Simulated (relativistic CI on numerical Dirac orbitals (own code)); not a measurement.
Slater and spin-orbit integrals, Fl12+

Computed by Dirac-Coulomb-Breit CI, separate exchange-only KLI orbitals for each configuration, model QED (radiative potential, 1s self-energy scaled to tabulated hydrogen-like ionisation energies up to Z = 110 and extrapolated), unscaled Slater integrals (own radial code, finite nucleus).

Slater integrals F^k, G^k are unscaled and averaged over j, outside the closed core [Xe] 4f14 5d10 5f14 6s2; ζ comes from projecting the Hamiltonian with its Breit term on Σ l·s of the shell.

- 6p6 6d2: F^2(6d,6d) = 85652, F^4(6d,6d) = 59333, ζ(6d) = 20285 cm⁻¹; <r>(6d) = 1.265, <r^2>(6d) = 1.78 (bohr units).
- 6p6 6d 7s: ζ(6d) = 20560, G^2(6d,7s) = 40413 cm⁻¹; <r>(6d) = 1.264, <r^2>(6d) = 1.777, <r>(7s) = 1.626, <r^2>(7s) = 2.917 (bohr units).
- 6p6 6d 6f: ζ(6d) = 20660, F^2(6d,6f) = 66861, F^4(6d,6f) = 43909, G^1(6d,6f) = 73614, G^3(6d,6f) = 47187, G^5(6d,6f) = 34570, ζ(6f) = 2018.9 cm⁻¹; <r>(6d) = 1.263, <r^2>(6d) = 1.776, <r>(6f) = 1.647, <r^2>(6f) = 3.028 (bohr units).

Q: Give the Racah parameters of the d shell in 6p6 6d2.

A: B = F²/49 − 5F⁴/441 = 1075 cm⁻¹ and C = 35F⁴/441 = 4709 cm⁻¹.

Averages of the first 10 configurations, taken without configuration mixing, which lowers the lowest level and can move excited configurations by several eV; other configurations of the list can lie among them:

```csv
Configuration,Parity,States,Average energy above the lowest level (eV)
6p6 6d2,even,45,8.5
6p6 6d 7s,even,20,31.4
6p6 7s2,even,1,56.0
6p6 6d 6f,odd,140,71.8
6p5 6d3,odd,720,90.4
6p6 6d 7p,odd,60,60.5
6p6 7s 7p,odd,12,83.9
6p6 6f2,even,91,136.6
6p6 6f 7s,odd,28,96.0
6p6 6d 6g,even,180,121.4
```

Run time: the calculation behind this needed 2.2 s of wall time on one thread of Arm Neoverse V1. The host was shared with other jobs, which can slow a run.
